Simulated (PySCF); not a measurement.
## Np⁶⁹⁺: ionisation energy

Np⁶⁹⁺ [Ar] 3d6 (5D) → Np⁷⁰⁺ [Ar] 3d5 (6S), as a difference of total energies. All numbers are calculated (PySCF 2.14, the spin-free X2C one-electron Hamiltonian (Gaussian nucleus), in an uncontracted even-tempered set (17 s from 22 bohr⁻², ratio 2.5; 13 p from 29 bohr⁻², ratio 2.5; 7 d from 29 bohr⁻², ratio 2.5; 4 f from 110 bohr⁻², ratio 2.7; 3 g from 160 bohr⁻², ratio 2.7)). Correlated levels: outer shells: [Ne] frozen; virtual orbitals above 40 to 60 times the deepest correlated orbital energy dropped. The calculations carry no spin-orbit coupling.

| method | ionisation energy (eV) |
| --- | --- |
| UHF | 8376.4 |
| LDA | 8377.3 |
| PBE | 8379.7 |
| PBE0 | 8379.5 |
| r2SCAN | 8380.3 |
| PBEsol | 8378.1 |
| revPBE | 8379.7 |
| MP2 (outer shells) | 8377.7 |
| SCS-MP2 (outer shells) | 8377.9 |

Spin-orbit coupling is strong in these open shells (close to jj coupling). The scalar numbers leave it out and a first-order estimate fails, so it can dominate the gap to the real levels.

Breit and QED terms and the two-electron picture change are absent.

For comparison: 8310 ± 50 eV (theoretical estimate listed by NIST; NIST Atomic Spectra Database, ionization energies).
